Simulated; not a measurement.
Frontier orbitals of CHCl2GeN, SMILES `N#[C][GeH]([Cl])[Cl]`.

Charge 0, multiplicity 1. Correlated methods include outer-core shells of Ge, which these sets cover unevenly. Scalar relativity is left out up to krypton. The geometry is a stationary point of PBE0-D4/def2-TZVP. Basis def2-TZVPP.

| functional | HOMO (eV) | LUMO (eV) | gap (eV) |
| --- | --- | --- | --- |
| PBE | -8.37 | -2.52 | 5.85 |
| BLYP | -8.21 | -2.43 | 5.78 |
| B97M-V | -8.85 | -2.20 | 6.65 |
| PBE0 | -9.83 | -1.55 | 8.28 |
| B3LYP | -9.53 | -1.83 | 7.70 |
| LC-ωPBE | -12.65 | 0.75 | 13.40 |
| ωB97X-V | -12.26 | 0.65 | 12.91 |
| ωB97M-V | -12.08 | 0.51 | 12.59 |

From PBE to PBE0 the HOMO moves by −1.46 eV and the LUMO by +0.96 eV, and with ωB97M-V by −3.72 and +3.03 eV, so the gap grows from 5.85 to 12.60 eV with exact exchange. A positive LUMO is unbound and depends on the basis.

B3LYP here is the variant with VWN-RPA as its local correlation; programs differ in this. LC-ωPBE has ω = 0.4 bohr⁻¹.

Wall-clock times of runs on this molecule (6 atoms): LC-wPBE/def2-TZVPP single point, 0.9 s; PBE0-D4/def2-TZVP vibrational analysis, 34 s. They ran on 4 threads of AMD EPYC 9R45. The hosts were shared, so the times are rough. The program was a development build.
